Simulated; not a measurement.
`O/C=N/CF` and `O/C=N/BF` differ in one atom or group.

PBE0-D4/def2-TZVP geometries, multiplicity 1. Each molecule was computed in one conformer, which needn't be the lowest.

```json
{"property": "zero-point energy (PBE0-D4/def2-TZVP) / kJ/mol", "`O/C=N/CF`": "177.8"}
{"property": "size of the dipole moment (PBE/def2-TZVPP) / D", "`O/C=N/CF`": "1.08"}
{"property": "LUMO energy (PBE0/def2-TZVPP) / eV", "`O/C=N/CF`": "0.27"}
{"property": "LUMO energy (PBE/def2-TZVPP) / eV", "`O/C=N/CF`": "-0.82"}
{"property": "HOMO energy (PBE0/def2-TZVPP) / eV", "`O/C=N/CF`": "-7.92"}
{"property": "HOMO energy (PBE/def2-TZVPP) / eV", "`O/C=N/CF`": "-6.55"}
```

Problem. What does the change do to each property? (Estimate.)

Solution. The calculation gave: 
| property | `O/C=N/BF` | shift |
| --- | --- | --- |
| zero-point energy (PBE0-D4/def2-TZVP) / kJ/mol | 137.3 | -40.5 |
| size of the dipole moment (PBE/def2-TZVPP) / D | 2.04 | 0.96 |
| LUMO energy (PBE0/def2-TZVPP) / eV | -0.37 | -0.64 |
| LUMO energy (PBE/def2-TZVPP) / eV | -1.45 | -0.63 |
| HOMO energy (PBE0/def2-TZVPP) / eV | -8.35 | -0.43 |
| HOMO energy (PBE/def2-TZVPP) / eV | -6.95 | -0.40 |

With PBE0 the HOMO falls by 0.43 eV and the LUMO falls by 0.64 eV, so the gap narrows by about 0.21 eV. PBE moves the HOMO by -0.40 eV and ωB97M-V by -0.48 eV. The zero-point energy changes by -40.5 kJ/mol with -3 modes. Dipoles are sizes alone; their direction can turn.

Positive LUMOs are unbound, so they and the gaps depend on the basis.

Wall times of runs on species here (8 to 9 atoms): PBE0-D4/def2-TZVPP single point (2 runs), 1.9 to 3.2 s each; B97M-V/def2-TZVPP single point (2 runs), 7.5 to 11 s each; wB97M-V/def2-TZVPP single point (2 runs), 9 to 12 s each; PBE0-D4/def2-TZVP relaxation (2 runs), 29 to 30 s each; PBE0-D4/def2-TZVP vibrational analysis (2 runs), 85 s to 2.2 min each. They ran on 2 threads of Arm Neoverse V1 or Arm Neoverse V2. The hosts were shared, so the times are rough. The program was a development build.
